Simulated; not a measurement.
Numerical settings for the astatine ion At3+, [Hg] 6p2. All-electron calculation, Dirac Kohn-Sham, PBEsol, spin-unpolarised, spherical densities, finite nucleus; open shells are shared between the two j in proportion to 2j + 1; Fermi nuclear charge, rms radius 5.5391 fm. Program: a radial shooting solver on a logarithmic mesh with Libxc functionals. The defaults (mesh step 0.008 in ln r, mesh end at 40 bohr or more with all orbitals vanishing there, Anderson mixing 0.5 over 9 steps, residual threshold near 1e-9 with the energy settled to 1e-9 hartree or 1e-11 of itself, here a cap of 97 iterations) give E = -22911.446 hartree and 6p3/2 at -31.232 eV in 14 iterations. Run on one thread of a shared host, so times are rough (Arm Neoverse V2): 0.16 s of CPU time, 0.16 s wall, 14 iterations on 2259 mesh points. Changes against that run (0 stands for a change within the tolerance of the run):

setting                    iterations         converged  E (mhartree)  e(6p3/2) (meV)  CPU (s)
mesh step in ln r 0.005            14               yes             0               0     0.24
mesh step in ln r 0.02             14               yes      +0.00145               0     0.07
mesh step in ln r 0.08              2                no      diverged               -     0.01
mesh end (bohr) 400                14               yes             0               0     0.16
mesh end (bohr) 2                  14  level above zero     +1.18e+04       +9.82e+04     0.12
residual threshold 0.1              9               yes             0           +2.03     0.12
residual threshold 0.01             9               yes             0           +2.03     0.12
mixing 0.01                        22               yes             0               0     0.22
linear mixing, mixing 1            97                no     +3.37e+05       -4.84e+05      3.1
linear mixing, mixing 0.8          57               yes             0               0     0.52
mixing history 3                   17               yes             0               0     0.17
iteration cap 2                     2                no     +6.65e+03       -1.69e+04     0.04

Settled on a wrong energy, with an occupied level pushed above zero by the early mesh end: mesh end (bohr) 2 (+11.8 hartree). Apart from these: no run marked as converged misses the energy by more than 1 mhartree. A mesh that ends early acts as a hard wall.
